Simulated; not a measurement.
Values are calculated unless marked as measured or tabulated.
Species: the molybdenum ion Mo4+. Configuration: [Ar] 3d10 4s2 4p5 4d2 5p1 (not the ground configuration).

Level of theory: scalar-relativistic Kohn-Sham, exchange-only B88, spin-polarised, spherical densities, finite nucleus; open shells are filled with parallel spins first (spin-orbit coupling, left out, can overturn this in heavy ions); Fermi nuclear charge, rms radius 4.4091 fm (a radial shooting solver on a logarithmic mesh with Libxc functionals).

Energy parts (hartree):
part                   energy
total             -4041.96458
kinetic            4169.59568
electron-nucleus  -9665.72892
Hartree            1574.43588
exchange           -120.26721

Orbitals (lengths in bohr, moments of r in powers of bohr; <r^-3> diverges for s and p1/2; r(90%) holds 90 % of the orbital's charge):
| orbital | occ. | eigenvalue (hartree) | <r^2> | <r^-3> | r(90%) |
|---|---|---|---|---|---|
| 1s up | 1 | -730.7171 | 0.001669 | - | 0.0630 |
| 1s down | 1 | -730.7093 | 0.001669 | - | 0.0630 |
| 2s up | 1 | -105.0305 | 0.02785 | - | 0.237 |
| 2s down | 1 | -105.0132 | 0.02785 | - | 0.237 |
| 2p up | 3 | -94.13553 | 0.02192 | 2553 | 0.218 |
| 2p down | 3 | -94.11851 | 0.02192 | 2553 | 0.218 |
| 3s up | 1 | -19.60034 | 0.2107 | - | 0.634 |
| 3s down | 1 | -19.58340 | 0.2105 | - | 0.633 |
| 3p up | 3 | -16.03094 | 0.2156 | 425.4 | 0.651 |
| 3p down | 3 | -16.01181 | 0.2153 | 425.4 | 0.650 |
| 3d up | 5 | -10.22266 | 0.2069 | 56.54 | 0.663 |
| 3d down | 5 | -10.19865 | 0.2062 | 56.59 | 0.662 |
| 4s up | 1 | -4.36984 | 1.307 | - | 1.56 |
| 4s down | 1 | -4.23635 | 1.298 | - | 1.55 |
| 4p up | 3 | -3.37599 | 1.568 | 67.56 | 1.72 |
| 4p down | 2 | -3.23713 | 1.559 | 68.55 | 1.72 |
| 4d up | 2 | -1.92472 | 2.467 | 6.204 | 2.21 |
| 4d down | 0 | -1.78162 | 2.470 | 6.253 | 2.21 |
| 5p up | 1 | -1.20035 | 8.397 | 13.90 | 3.89 |

The highest occupied level is 5p up at -32.663 eV. The configuration is held as typed, so some empty levels lie below it. Summed over all electrons, <r^2> = 27.73 bohr^2, which gives a Langevin (diamagnetic) susceptibility term of -22 x 10^-6 cm^3/mol. The electron density at the nucleus is 9.273e+04 e/bohr^3 (large components only).

Time and hardware: the calculation behind this needed 0.22 s on one thread (processor not recorded).
